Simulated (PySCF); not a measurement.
Geometry:
| atom | x (Å) | y (Å) | z (Å) |
| --- | --- | --- | --- |
| W1 | 0.490 | 0.002 | 0.366 |
| S2 | 0.359 | 0.016 | 2.499 |
| S3 | 2.489 | -0.003 | -0.383 |
| N4 | -0.384 | 1.594 | -0.294 |
| H5 | -0.145 | 2.056 | -1.167 |
| H6 | -1.140 | 2.070 | 0.190 |
| N7 | -0.385 | -1.598 | -0.276 |
| H8 | -1.142 | -2.071 | 0.209 |
| H9 | -0.144 | -2.066 | -1.145 |

Geometry: PBE0-D3(BJ)/def2-SVP; GIAO absolute shieldings from PySCF, gas phase, scalar relativity only through the core potential, averaged over equivalent atoms.

At PBE0/pcSseg-1 (def2-TZVP on W) (142 basis functions, 15 s wall time on 1 thread of an Arm Neoverse V1, shared host):
| atoms | σ (ppm) |
| --- | --- |
| S2/S3 | -565.8 |
| N4/N7 | 126.4 |
| H5/H6/H8/H9 | 25.99 |

**Question.** What do these become at wB97X-D/pcSseg-1 (def2-TZVP on W)?

**Answer.** 
```tsv
atoms	σ at wB97X-D/pcSseg-1 (def2-TZVP on W)	change
S2/S3	-601.7	-35.9
N4/N7	134.0	+7.6
H5/H6/H8/H9	26.19	+0.20
```

The largest change is at S2/S3 (sulfur bonded to W). Cost: 142 basis functions, 19 s wall time on 1 thread of an Arm Neoverse V1, shared host.

W is described by an effective core potential, so it has no shielding of its own here; spin–orbit effects on the atoms bonded to it, which can be large, are absent, and the values of these neighbours are rough.
